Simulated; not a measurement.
Gas-phase electronic energies from the program, PBE0-D4/def2-TZVP geometries. CBS: MP2 limit from def2 TZ/QZ plus the TZ coupled-cluster correction, frozen cores. def2 core potentials past Kr. For Se, Te outer-core shells are correlated without core-valence functions, which leaves a few kJ/mol of doubt a bond. Scalar relativity is left out up to krypton. One conformer a species, not always the lowest.

Reaction (formal exchange of groups at a Te–C bond): `FC(Cl)[TeH]` + `CC(O)[SeH]` → `CC([SeH])[TeH]` + `OC(F)Cl`

`FC(Cl)[TeH]`:

```xyz
6

F     0.135    1.791    0.179
C     0.009    0.451    0.341
Cl    1.451   -0.190    1.124
Te   -0.366   -0.382   -1.627
H    -0.832    0.253    1.001
H    -0.397   -1.922   -1.017
```

`CC(O)[SeH]`:

```xyz
10

C    -0.234   -0.642    0.738
C     0.012    0.614   -0.067
O    -0.814    0.690   -1.202
Se    1.872    0.781   -0.648
H     0.411   -0.679    1.615
H    -1.276   -0.671    1.080
H    -0.051   -1.529    0.128
H    -0.114    1.501    0.568
H    -1.713    0.479   -0.929
H     1.907   -0.544   -1.284
```

`CC([SeH])[TeH]`:

Z-matrix (Å, degrees):
```
C
C 1 1.510
H 1 1.091 2 111.1
H 1 1.093 2 110.7 3 120.6
H 1 1.095 2 110.3 3 -119.5
Se 2 1.956 1 113.5 3 58.9
Te 2 2.155 1 113.2 3 -63.5
H 2 1.091 1 111.5 3 -179.1
H 6 1.477 2 95.5 1 51.3
H 7 1.658 2 92.5 1 55.6
```

`OC(F)Cl`:

```xyz
6

O     0.143   -0.640   -0.915
C    -0.003   -0.119    0.318
F    -1.303    0.153    0.593
Cl    0.902    1.417    0.524
H    -0.118    0.017   -1.572
H     0.379   -0.827    1.052
```

```csv
species,HF/def2-QZVPP energy (Eh)
`FC(Cl)[TeH]`,-865.03106
`CC(O)[SeH]`,-2554.03877
`CC([SeH])[TeH]`,-2746.13557
`OC(F)Cl`,-672.96037
```

Work out ΔE.

ΔE = (-2746.13557) + (-672.96037) − (-865.03106) − (-2554.03877) = -0.02611 Eh = -68.6 kJ/mol. CCSD(T)/CBS gives -69.1 kJ/mol.

Largest T1 diagnostic among the species: 0.011.

From PBE to PBE0 (25 % exact exchange), in def2-TZVPP and without D4, ΔE moves by −4.6 kJ/mol. The D4 term adds −4.2 kJ/mol with B3LYP and −2.3 kJ/mol with PBE0; it sums over pairs of atoms, weighted by their polarisabilities, and B3LYP, whose exchange is more repulsive, gets the larger term.

B3LYP here is the variant with VWN-RPA as its local correlation; programs differ in this.

Wall-clock times of runs on species here (6 to 10 atoms): PBE0-D4/def2-TZVPP single point (4 runs), 1.7 to 8.5 s each; MP2/def2-QZVPP single point (4 runs), 8.5 to 32 s each; PBE0-D4/def2-TZVP relaxation (4 runs), 13 to 64 s each; PBE0-D4/def2-TZVP vibrational analysis (3 runs), 47 s to 4.3 min each; CCSD(T)/def2-TZVPP single point (4 runs), 29 s to 5.9 min each. They ran on 2 to 4 threads of various AMD EPYC and Arm Neoverse processors. The hosts were shared, and the program was a development build.
